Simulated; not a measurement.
Program: an electronic-structure code.

input.yaml

```yaml
accuracy: low
crystal:
  lattice:
    - [7.14, 0.0, 0.0]
    - [-3.57, 6.183421, 0.0]
    - [0.0, 0.0, 15.9]
  atoms:
    - { symbol: Pt, position: [-0.00799949, 0.00441787, 0.14877825] }
    - { symbol: S, position: [0.35294476, 0.19358182, 0.22627074] }
    - { symbol: S, position: [0.16454423, 0.34561731, 0.07346424] }
    - { symbol: Pt, position: [0.00214563, 0.52162171, 0.14690869] }
    - { symbol: S, position: [0.34032169, 0.69495248, 0.22127414] }
    - { symbol: S, position: [0.14615392, 0.81767266, 0.06340547] }
    - { symbol: Pt, position: [0.4925651, -0.01027412, 0.13390809] }
    - { symbol: S, position: [0.80360663, 0.15582976, 0.21678159] }
    - { symbol: S, position: [0.67261321, 0.3508219, 0.06924457] }
    - { symbol: Pt, position: [0.50017387, 0.51128819, 0.1545093] }
    - { symbol: S, position: [0.84924079, 0.67828738, 0.22393611] }
    - { symbol: S, position: [0.65219914, 0.81359124, 0.06467748] }
basis:
  ecutwfc: 500.0
kpoints:
  mp_grid: { grid: [2, 2, 1] }
hamiltonian:
  xc: r2scan
scf:
  occupations: { method: fermi_dirac, width: 0.02 }
  lower_state_search: "off"
  max_iter: 64
md:
  timestep: -0.5
  n_steps: 25
  ensemble: nvt_nose_hoover
  temperature: 1800.0
  initial_velocities: maxwell_boltzmann
  seed: 740523
  nose_hoover: { tau: 50.0, chain_length: 3 }
```

Run as:

```bash
$ dft run input.yaml --threads 2 --pin off --max-ram 5120MiB --backend cpu --events-out ev --progress --plain --runs-dir out
```

Question: What does the program answer?

Answer: The input was rejected before any iteration.

```
Error: invalid value for `md.timestep`: must be finite and > 0; got -0.5 fs
```

The r2SCAN dynamics run behind this (12 atoms in its input) lasted 0.02 s of wall time on 2 threads of AMD EPYC 9R45 (Zen 5). The host was shared with other jobs. The program was a development build.
